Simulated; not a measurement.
Born–Oppenheimer molecular dynamics of C₄H₁₁NSi (17 atoms, charge 0, multiplicity 1). It starts from a relaxed structure.

Level of theory: RKS PBE/STO-3G.

| Quantity | Value |
| --- | --- |
| ensemble | NVE (velocity Verlet) |
| time step | 0.5 fs |
| steps asked | 300 |
| starting velocities drawn for | 300 K |
| seed | 161075 |

First frame:

```xyz
17
Properties=species:S:1:pos:R:3
C 0.480 -1.735 -0.923
C 0.757 -0.252 -0.657
C 2.067 0.300 -1.227
C -0.098 0.571 0.018
N -1.395 0.252 0.522
Si -2.075 1.093 1.928
H -0.355 -2.123 -0.308
H 0.223 -1.919 -1.988
H 1.378 -2.345 -0.696
H 2.191 1.369 -0.973
H 2.943 -0.255 -0.829
H 2.100 0.204 -2.333
H 0.180 1.631 0.171
H -1.607 -0.772 0.436
H -1.837 2.514 1.733
H -3.498 0.790 1.969
H -1.474 0.677 3.196
```

(1) How far do the bonds stretch over the last three quarters of this one trajectory? (Pairs bonded in most of those frames.)

## Answers

(1) 
```json
{"bond": "C1–C2", "mean (Å)": "1.533", "spread (Å)": "0.019", "shortest": "1.49", "longest": "1.56"}
{"bond": "C1–H7", "mean (Å)": "1.108", "spread (Å)": "0.008", "shortest": "1.09", "longest": "1.12"}
{"bond": "C1–H8", "mean (Å)": "1.109", "spread (Å)": "0.020", "shortest": "1.07", "longest": "1.15"}
{"bond": "C1–H9", "mean (Å)": "1.117", "spread (Å)": "0.039", "shortest": "1.06", "longest": "1.18"}
{"bond": "C2–C3", "mean (Å)": "1.534", "spread (Å)": "0.020", "shortest": "1.50", "longest": "1.57"}
{"bond": "C2–C4", "mean (Å)": "1.366", "spread (Å)": "0.010", "shortest": "1.35", "longest": "1.39"}
{"bond": "C3–H10", "mean (Å)": "1.106", "spread (Å)": "0.004", "shortest": "1.10", "longest": "1.11"}
{"bond": "C3–H11", "mean (Å)": "1.112", "spread (Å)": "0.014", "shortest": "1.09", "longest": "1.13"}
{"bond": "C3–H12", "mean (Å)": "1.111", "spread (Å)": "0.012", "shortest": "1.09", "longest": "1.13"}
{"bond": "C4–N5", "mean (Å)": "1.425", "spread (Å)": "0.021", "shortest": "1.38", "longest": "1.47"}
{"bond": "C4–H13", "mean (Å)": "1.108", "spread (Å)": "0.021", "shortest": "1.08", "longest": "1.14"}
{"bond": "N5–Si6", "mean (Å)": "1.765", "spread (Å)": "0.019", "shortest": "1.72", "longest": "1.80"}
{"bond": "N5–H14", "mean (Å)": "1.047", "spread (Å)": "0.017", "shortest": "1.02", "longest": "1.08"}
{"bond": "Si6–H15", "mean (Å)": "1.458", "spread (Å)": "0.009", "shortest": "1.44", "longest": "1.47"}
{"bond": "Si6–H16", "mean (Å)": "1.459", "spread (Å)": "0.022", "shortest": "1.42", "longest": "1.49"}
{"bond": "Si6–H17", "mean (Å)": "1.464", "spread (Å)": "0.011", "shortest": "1.44", "longest": "1.48"}
```

Mean temperature of the second half: 147 K. The conserved energy stayed within 0.21 meV per atom of its start (net change 0.097 meV per atom), so the integration is sound. The temperature averaged 0.49 of the 300 K drawn at the start: a run that starts near a minimum puts about half its kinetic energy into the potential. A run of 0.15 ps of so small a system gives no equilibrium averages. Limits of this set-up: minimal basis.

Run time: 15 min on 1 thread of Arm Neoverse V1, with other jobs on the host, peak memory 0.09 GiB.
